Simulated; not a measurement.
Basis sets compared for cis-Hf(py)2Cl4 (C10H10Cl4HfN2). Total charge 0; singlet. Geometry r2SCAN-D4/def2-SVP. The program on 2 threads of AMD EPYC 7R13 on a shared host and a share (18 GiB) of an NVIDIA H100 80GB HBM3; times are rough, and most runs start from earlier orbitals.

```xyz
27

C     1.681   -0.380    0.382
C     2.838   -0.855   -0.232
C     3.019   -2.234   -0.353
C     2.030   -3.085    0.142
C     0.896   -2.530    0.730
C    -1.126    0.553   -1.223
C    -1.175    1.379   -2.344
C    -1.415    2.743   -2.166
C    -1.590    3.228   -0.869
C    -1.511    2.338    0.200
Cl   -3.257    0.696    2.714
Cl   -0.815   -2.000    3.704
Cl    0.264    1.316    2.787
Cl   -2.340   -1.966    0.466
Hf   -1.270   -0.403    1.997
N     0.721   -1.199    0.850
N    -1.283    1.022    0.029
H     1.513    0.690    0.529
H     3.585   -0.146   -0.597
H     3.921   -2.639   -0.821
H     2.125   -4.171    0.078
H     0.092   -3.159    1.120
H    -0.977   -0.526   -1.317
H    -1.037    0.948   -3.338
H    -1.469    3.416   -3.026
H    -1.787    4.285   -0.676
H    -1.631    2.678    1.232
```

In the def2 sets Hf takes a core potential; there is no spin–orbit coupling. Single mean-field runs in def2-TZVP are fitted with def2-universal-jkfit. The restricted singlet is unstable towards broken spin symmetry in Hartree–Fock (as tested in another run); at PBE-D4/def2-SVP, PBE-D4/def2-TZVP, PBE0-D4/def2-SVP, PBE0-D4/def2-TZVP this wasn't settled. No other spin state of charge 0 was run.

Binding counts from free atoms (C triplet, Cl doublet, Hf triplet, N quartet, H doublet) in the same basis, without a counterpoise term.

| level | functions | energy (Eh) | HOMO (eV) | LUMO (eV) | binding per atom (eV) | wall time |
| --- | --- | --- | --- | --- | --- | --- |
| PBE-D4/def2-SVP | 322 | -2383.5285 | -6.48 | -3.05 | 5.08 | 3.9 s |
| PBE0-D4/def2-SVP | 322 | -2383.6873 | -7.87 | -2.26 | 4.97 | 5.5 s |

Task: Estimate the rows for PBE-D4/def2-TZVP (with forces), PBE0-D4/def2-TZVP.

Result: 
| level | functions | energy (Eh) | HOMO (eV) | LUMO (eV) | binding per atom (eV) | wall time |
| --- | --- | --- | --- | --- | --- | --- |
| PBE-D4/def2-TZVP (with forces) | 620 | -2384.6931 | -6.60 | -3.12 | 5.01 | 5.5 s |
| PBE0-D4/def2-TZVP | 620 | -2384.8417 | -7.95 | -2.29 | 4.90 | 3.6 s |
